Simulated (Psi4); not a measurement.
CH₃AlF, doublet, geometry from GFN2-xTB (such geometries of metal compounds can be far from the true shape) (the spin is typed, not shown lowest).

Input for Psi4:
```
memory 2 GB

molecule {
0 2
  Al    0.44002451   -0.09977454    0.26333881
  C    -0.05333652    1.40742987   -0.99749356
  H    -0.86612180    2.02472343   -0.60563875
  H    -0.37041732    1.04109293   -1.97751446
  H     0.81040018    2.05814325   -1.15112478
  F    -0.55268450   -1.36349663    0.69953719
}

set basis cc-pvdz
set reference uhf

energy('scf')
print_variables()
```

Problem. What number of basis functions does HF/cc-pVDZ (Psi4) give?

Solution. 61

Problem. Estimate the dipole moment that HF/cc-pVDZ returns for this input.

Solution. 2.11 D

Problem. Estimate the nuclear repulsion energy that HF/cc-pVDZ returns for this input.

Solution. 87.4953 Eh

Problem. Give the <S^2> at the level HF/cc-pVDZ.

Solution. 0.758

Problem. Predict the total energy from HF/cc-pVDZ.

Solution. -381.0192 Eh

These values belong to the state on which the SCF converged, which isn't shown to be the lowest.
